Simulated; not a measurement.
Species: Rf10+. Configuration: [Rn] 5f8 (the NIST ground configuration).

Method: scalar-relativistic Kohn-Sham, PBE, spin-polarised, spherical densities, finite nucleus; open shells are filled with parallel spins first (spin-orbit coupling, left out, can overturn this in heavy ions); Fermi nuclear charge, rms radius 5.95 fm (estimated from 0.836 A^(1/3) + 0.57 fm); computed with a radial shooting solver on a logarithmic mesh with Libxc functionals.

Energy parts (hartree):
total: -38432.2678
kinetic: 48077.2240
electron-nucleus: -99308.5731
Hartree: 13384.2679
exchange-correlation: -585.1866

Orbitals (lengths in bohr, moments of r in powers of bohr; r(max) is where P^2 peaks):
[
 {"orbital": "1s up", "occ.": "1", "eigenvalue (hartree)": "-5800.064", "r(max)": "0.006353", "<1/r>": "156.3"},
 {"orbital": "1s down", "occ.": "1", "eigenvalue (hartree)": "-5800.065", "r(max)": "0.006353", "<1/r>": "156.3"},
 {"orbital": "2s up", "occ.": "1", "eigenvalue (hartree)": "-1145.259", "r(max)": "0.03947", "<1/r>": "36.92"},
 {"orbital": "2s down", "occ.": "1", "eigenvalue (hartree)": "-1145.257", "r(max)": "0.03947", "<1/r>": "36.92"},
 {"orbital": "2p up", "occ.": "3", "eigenvalue (hartree)": "-903.9206", "r(max)": "0.03521", "<1/r>": "28.35"},
 {"orbital": "2p down", "occ.": "3", "eigenvalue (hartree)": "-903.9185", "r(max)": "0.03521", "<1/r>": "28.35"},
 {"orbital": "3s up", "occ.": "1", "eigenvalue (hartree)": "-305.2458", "r(max)": "0.1129", "<1/r>": "13.39"},
 {"orbital": "3s down", "occ.": "1", "eigenvalue (hartree)": "-305.1962", "r(max)": "0.1129", "<1/r>": "13.40"},
 {"orbital": "3p up", "occ.": "3", "eigenvalue (hartree)": "-240.0244", "r(max)": "0.1191", "<1/r>": "11.05"},
 {"orbital": "3p down", "occ.": "3", "eigenvalue (hartree)": "-239.9704", "r(max)": "0.1190", "<1/r>": "11.05"},
 {"orbital": "3d up", "occ.": "5", "eigenvalue (hartree)": "-193.9373", "r(max)": "0.09805", "<1/r>": "10.07"},
 {"orbital": "3d down", "occ.": "5", "eigenvalue (hartree)": "-193.8941", "r(max)": "0.09804", "<1/r>": "10.07"},
 {"orbital": "4s up", "occ.": "1", "eigenvalue (hartree)": "-88.13394", "r(max)": "0.2502", "<1/r>": "5.878"},
 {"orbital": "4s down", "occ.": "1", "eigenvalue (hartree)": "-88.10301", "r(max)": "0.2503", "<1/r>": "5.876"},
 {"orbital": "4p up", "occ.": "3", "eigenvalue (hartree)": "-66.93139", "r(max)": "0.2738", "<1/r>": "4.966"},
 {"orbital": "4p down", "occ.": "3", "eigenvalue (hartree)": "-66.90610", "r(max)": "0.2739", "<1/r>": "4.966"},
 {"orbital": "4d up", "occ.": "5", "eigenvalue (hartree)": "-49.36383", "r(max)": "0.2762", "<1/r>": "4.470"},
 {"orbital": "4d down", "occ.": "5", "eigenvalue (hartree)": "-49.33482", "r(max)": "0.2763", "<1/r>": "4.470"},
 {"orbital": "4f up", "occ.": "7", "eigenvalue (hartree)": "-32.09244", "r(max)": "0.2347", "<1/r>": "4.128"},
 {"orbital": "4f down", "occ.": "7", "eigenvalue (hartree)": "-32.04539", "r(max)": "0.2348", "<1/r>": "4.128"},
 {"orbital": "5s up", "occ.": "1", "eigenvalue (hartree)": "-25.99599", "r(max)": "0.5046", "<1/r>": "2.753"},
 {"orbital": "5s down", "occ.": "1", "eigenvalue (hartree)": "-25.85424", "r(max)": "0.5039", "<1/r>": "2.762"},
 {"orbital": "5p up", "occ.": "3", "eigenvalue (hartree)": "-19.05707", "r(max)": "0.5679", "<1/r>": "2.323"},
 {"orbital": "5p down", "occ.": "3", "eigenvalue (hartree)": "-18.88207", "r(max)": "0.5668", "<1/r>": "2.330"},
 {"orbital": "5d up", "occ.": "5", "eigenvalue (hartree)": "-12.81526", "r(max)": "0.6266", "<1/r>": "1.988"},
 {"orbital": "5d down", "occ.": "5", "eigenvalue (hartree)": "-12.62465", "r(max)": "0.6253", "<1/r>": "1.991"},
 {"orbital": "5f up", "occ.": "7", "eigenvalue (hartree)": "-6.92856", "r(max)": "0.7103", "<1/r>": "1.584"},
 {"orbital": "5f down", "occ.": "1", "eigenvalue (hartree)": "-6.74458", "r(max)": "0.7096", "<1/r>": "1.577"},
 {"orbital": "6s up", "occ.": "1", "eigenvalue (hartree)": "-8.69617", "r(max)": "1.002", "<1/r>": "1.293"},
 {"orbital": "6s down", "occ.": "1", "eigenvalue (hartree)": "-8.56084", "r(max)": "1.006", "<1/r>": "1.281"},
 {"orbital": "6p up", "occ.": "3", "eigenvalue (hartree)": "-6.64568", "r(max)": "1.169", "<1/r>": "1.071"},
 {"orbital": "6p down", "occ.": "3", "eigenvalue (hartree)": "-6.55237", "r(max)": "1.177", "<1/r>": "1.059"}
]

The highest occupied level is 6p down at -178.30 eV. The density falls to 0.001 e/bohr^3 at r = 2.55 bohr. The electron density at the nucleus is 1.951e+07 e/bohr^3 (large components only). Spin moment in Bohr magnetons: 6. For comparison, the ionisation energy in NIST's Atomic Spectra Database is 193 eV (theoretical). In exact Kohn-Sham theory the highest level is minus the ionisation energy, but local and semilocal functionals leave it too shallow, through self-interaction and a potential that decays too fast; potentials with the right tail come closer. Summed over all electrons, <r^2> = 30.21 bohr^2, which gives a Langevin (diamagnetic) susceptibility term of -23.9 x 10^-6 cm^3/mol.

The calculation behind this took 0.33 s on one thread (processor not recorded).
